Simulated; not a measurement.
Input file:

```yaml
crystal:
  periodic: [false, false, false]
  atoms:
    - { symbol: Ti, position_ang: [0.0, 0.0, 0.0] }
    - { symbol: Cl, position_ang: [0.0, 0.0, 2.62] }
    - { symbol: F, position_ang: [1.7257, 0.0, -0.6094] }
    - { symbol: F, position_ang: [-0.8619, 1.4933, -0.6094] }
    - { symbol: Cl, position_ang: [-1.1163, -1.9339, -0.7892] }
    - { symbol: O, position_ang: [0.0, 0.0, 4.51] }
    - { symbol: H, position_ang: [-0.5144, -0.8011, 4.8471] }
magnetization:
  spin_polarized: true
  initial_magnetization: 1
basis:
  gaussian: { orbitals: def2-SVP }
hamiltonian:
  xc: pbe
relax:
  f_tol: 0.15
  max_steps: 25
  restrain:
    - { distance: [1, 5], at: 2.79, k: 30.0 }
    - { distance: [0, 1], at: 2.37, k: 30.0 }
```

Command:

```bash
$ dft run input.yaml --threads 4 --pin off --max-ram 5120MiB --backend cpu --events-out ev --progress --plain --runs-dir out
```

Hardware: 4 threads of Arm Neoverse V1 (shared host).

Roughly how long does this run take, and how much memory?

110 s, with a peak of 0.31 GiB, for 13 ionic steps.
